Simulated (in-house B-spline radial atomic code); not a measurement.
**RPBE excitations of Lr⁺**

Method: RPBE. Computed with an all-electron radial atomic-structure program (B-spline basis): linear response of the closed shell [Rn] 5f14 7s2 with the functional's adiabatic kernel; scalar-relativistic (spin-free one-electron X2C), finite nucleus, no spin-orbit coupling, no double excitations, S, P, D and F terms only; shells from n = 5 respond. Only terms of natural parity with L up to 3 were computed.

Spin-orbit coupling is strong here, so these LS terms don't match observed levels.

Command:
```bash
python run_td.py task.json out
```
Settings (radii: box in bohr, nucleus in fm):
```
Z                        103
electrons                102
configuration            [Rn] 5f14 7s2
hamiltonian              x2c
method                   rpbe,pbe
box_radius               41.61
rms_radius               5.94651
intervals                73
```

Time taken, with all properties: 2.3 s on 1 thread of Intel(R) Xeon(R) Platinum 8259CL CPU @ 2.50GHz (Skylake/Cascade Lake), with other jobs on the host.

The lowest states, in the order of their Tamm-Dancoff energies; the method's threshold (minus the highest occupied level) is 11.253 eV. Labels give the largest channel, * marks a mixed state, and oscillator strengths are full-response dipole values. Semilocal kernels can invert the small singlet-triplet splittings of Rydberg terms. Energies in eV:

```
     state  full response  Tamm-Dancoff  oscillator strength
7s → 6d 3D          2.345         2.529                    -
7s → 6d 1D          3.569         3.601                    -
7s → 7p 3P              ?             ?                    -
7s → 7p 1P          5.808         5.927                 2.04
7s → 8s 3S          7.766         7.775                    -
7s → 8s 1S          8.081         8.102                    -
7s → 7d 3D              ?             ?                    -
7s → 7d 1D          9.012         9.019                    -
7s → 8p 3P          9.150         9.159                    -
7s → 8p 1P          9.300         9.315                 0.06
```

(1) Where does 7s → 7p 3P lie?

(2) Where does 7s → 7d 3D lie?

(3) How large is the singlet-triplet splitting of 7s → 6d (D terms) in Tamm-Dancoff?

(4) What polarisabilities and dispersion coefficient does the method give?

## Answers

(1) At 4.497 eV in full response, 4.577 eV in Tamm-Dancoff.

(2) At 9.004 eV in full response, 9.011 eV in Tamm-Dancoff.

(3) 1.07 eV, from the unrounded values.

(4) Dipole 52.5 bohr³, quadrupole 789.2 bohr⁵, C6 550.6 hartree·bohr⁶ for two such species.
